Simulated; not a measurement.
Reactions of CH4AlBrSe (`C[Se][AlH][Br]`).

Computed with an electronic-structure code on PBE0-D4/def2-TZVP structures; ΔE is electronic, products minus reactants. CBS: MP2 limit from def2 TZ/QZ plus the TZ coupled-cluster correction, frozen cores. This one scheme is used for every species. Functionals use def2-TZVPP. For As, Br, Ge, Se outer-core shells are correlated without core-valence functions, which leaves a few kJ/mol of doubt a bond. Scalar relativity is left out up to krypton. Each species was taken in one conformer, which may not be the lowest.

```json
{"reaction": "`C[Se][AlH][Br]` + H–F → `[F][AlH][Br]` + `C[SeH]`", "PBE-D4 (kJ/mol)": "-54", "CCSD/CBS(def2) (kJ/mol)": "-63", "B2PLYP (kJ/mol)": "-73", "CCSD(T)/CBS(def2) (kJ/mol)": "-59"}
{"reaction": "`C[Se][AlH][Br]` + `[OH][GeH3]` → `C[Se][GeH2][OH]` + `[AlH2][Br]`", "PBE-D4 (kJ/mol)": "51", "CCSD/CBS(def2) (kJ/mol)": "54", "B2PLYP (kJ/mol)": "51", "CCSD(T)/CBS(def2) (kJ/mol)": "54"}
{"reaction": "`C[Se][AlH][Br]` + H₂S → `[SH][AlH][Br]` + `C[SeH]`", "PBE-D4 (kJ/mol)": "5", "CCSD/CBS(def2) (kJ/mol)": "5", "B2PLYP (kJ/mol)": "2", "CCSD(T)/CBS(def2) (kJ/mol)": "6"}
{"reaction": "`C[Se][AlH][Br]` + `O[SiH3]` → `[SiH3][O][AlH][Br]` + `C[SeH]`", "PBE-D4 (kJ/mol)": "-29", "CCSD/CBS(def2) (kJ/mol)": "-44", "B2PLYP (kJ/mol)": "-49", "CCSD(T)/CBS(def2) (kJ/mol)": "-40"}
{"reaction": "`C[Se][AlH][Br]` + `C[Se][SiH2][Se]C` → `C[Se][SiH]([Se]C)[Se]C` + `[AlH2][Br]`", "PBE-D4 (kJ/mol)": "41", "CCSD/CBS(def2) (kJ/mol)": "46", "B2PLYP (kJ/mol)": "49", "CCSD(T)/CBS(def2) (kJ/mol)": "43"}
{"reaction": "`C[Se][AlH][Br]` + CH₃OH → `C[O][AlH][Br]` + `C[SeH]`", "PBE-D4 (kJ/mol)": "-11", "CCSD/CBS(def2) (kJ/mol)": "-19", "B2PLYP (kJ/mol)": "-27", "CCSD(T)/CBS(def2) (kJ/mol)": "-16"}
{"reaction": "`C[Se][AlH][Br]` + `[AsH3]` → `C[Se][AsH2]` + `[AlH2][Br]`", "PBE-D4 (kJ/mol)": "86", "CCSD/CBS(def2) (kJ/mol)": "91", "B2PLYP (kJ/mol)": "86", "CCSD(T)/CBS(def2) (kJ/mol)": "92"}
{"reaction": "`C[Se][AlH][Br]` + `C[O][Ge]([CH3])([NH2])[Cl]` → `C[O][Ge]([CH3])([Cl])[Se]C` + `[NH2][AlH][Br]`", "PBE-D4 (kJ/mol)": "-28", "CCSD/CBS(def2) (kJ/mol)": "-25", "B2PLYP (kJ/mol)": "-28", "CCSD(T)/CBS(def2) (kJ/mol)": "-25"}
{"reaction": "`C[Se][AlH][Br]` + CH₄ → `[CH3][AlH][Se]C` + HBr", "PBE-D4 (kJ/mol)": "167", "CCSD/CBS(def2) (kJ/mol)": "176", "B2PLYP (kJ/mol)": "174", "CCSD(T)/CBS(def2) (kJ/mol)": "175"}
```

Largest T1 diagnostic: 0.011, for `[OH][GeH3]`.

Wall times of runs on species here (2 to 17 atoms): PBE-D4/def2-TZVPP single point (23 runs), 0.2 to 13 s each on 2 to 4 threads, plus one NVIDIA H100 GPU for 4 of the runs; PBE0-D4/def2-TZVPP single point (23 runs), 0.15 to 13 s each on 2 to 4 threads, plus one NVIDIA H100 GPU for 4 of the runs; PBE0-D4/def2-TZVP relaxation (23 runs), 0.6 s to 3.8 min each on 2 to 4 threads, plus one NVIDIA H100 GPU for 4 of the runs; PBE0-D4/def2-TZVP vibrational analysis (19 runs), 1.2 s to 20 min each on 2 to 4 threads, plus one NVIDIA H100 GPU for one of the runs. They ran on various AMD EPYC, Arm Neoverse and Intel Xeon processors (where recorded). Some hosts and some GPUs were shared, so the times are rough. The program was a development build.
